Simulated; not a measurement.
Results of a calculation; reference values are marked as such.
All-electron atom: Lr I in [Rn] 5f14 6d1 7s2 (not the ground configuration). Code: a radial shooting solver on a logarithmic mesh with Libxc functionals. Model: Dirac Kohn-Sham, PBEsol, spin-unpolarised, spherical densities, point nucleus; open shells fill j = l - 1/2 first.

Unscreened Slater integrals over Kohn-Sham orbitals (eV). Large and small components are both included. Empty in this configuration: 6d5/2.

\begin{tabular}{lr}
integral & value \\ \hline
F0(6d3/2,6d3/2) & 8.1418 \\
F2(6d3/2,6d3/2) & 3.9211 \\
F0(6d3/2,7s1/2) & 7.4467 \\
G2(6d3/2,7s1/2) & 3.1185 \\
F0(6d3/2,5f7/2) & 10.912 \\
F2(6d3/2,5f7/2) & 2.8011 \\
G3(6d3/2,5f7/2) & 1.0639 \\
G5(6d3/2,5f7/2) & 0.79154 \\
F0(6d3/2,5f5/2) & 10.951 \\
F2(6d3/2,5f5/2) & 2.7047 \\
G1(6d3/2,5f5/2) & 1.3004 \\
G3(6d3/2,5f5/2) & 0.96774 \\
F0(6d3/2,6d5/2) & 7.5673 \\
F2(6d3/2,6d5/2) & 3.5818 \\
G2(6d3/2,6d5/2) & 3.5631 \\
G4(6d3/2,6d5/2) & 2.2538 \\
F0(7s1/2,7s1/2) & 7.0667 \\
F0(7s1/2,5f7/2) & 9.0652 \\
G3(7s1/2,5f7/2) & 0.41371 \\
F0(7s1/2,5f5/2) & 9.0872 \\
G3(7s1/2,5f5/2) & 0.38120 \\
F0(7s1/2,6d5/2) & 7.0245 \\
G2(7s1/2,6d5/2) & 3.1203 \\
F0(5f7/2,5f7/2) & 24.516 \\
F2(5f7/2,5f7/2) & 12.059 \\
F4(5f7/2,5f7/2) & 7.8613 \\
F6(5f7/2,5f7/2) & 5.7714 \\
F0(5f7/2,5f5/2) & 24.939 \\
F2(5f7/2,5f5/2) & 12.286 \\
F4(5f7/2,5f5/2) & 8.0170 \\
G2(5f7/2,5f5/2) & 12.261 \\
G4(5f7/2,5f5/2) & 8.0039 \\
G6(5f7/2,5f5/2) & 5.8799 \\
F0(5f7/2,6d5/2) & 9.7081 \\
F2(5f7/2,6d5/2) & 2.1987 \\
F4(5f7/2,6d5/2) & 1.0250 \\
G1(5f7/2,6d5/2) & 1.0359 \\
G3(5f7/2,6d5/2) & 0.76316 \\
G5(5f7/2,6d5/2) & 0.57017 \\
F0(5f5/2,5f5/2) & 25.382 \\
F2(5f5/2,5f5/2) & 12.536 \\
F4(5f5/2,5f5/2) & 8.1922 \\
F0(5f5/2,6d5/2) & 9.7361 \\
F2(5f5/2,6d5/2) & 2.1152 \\
F4(5f5/2,6d5/2) & 0.96557 \\
G1(5f5/2,6d5/2) & 0.90847 \\
G3(5f5/2,6d5/2) & 0.68845 \\
G5(5f5/2,6d5/2) & 0.51937 \\
F0(6d5/2,6d5/2) & 7.0853 \\
F2(6d5/2,6d5/2) & 3.3441 \\
F4(6d5/2,6d5/2) & 2.1055 \\
\end{tabular}

The run behind this took 0.27 s (wall time) on one thread (processor not recorded).
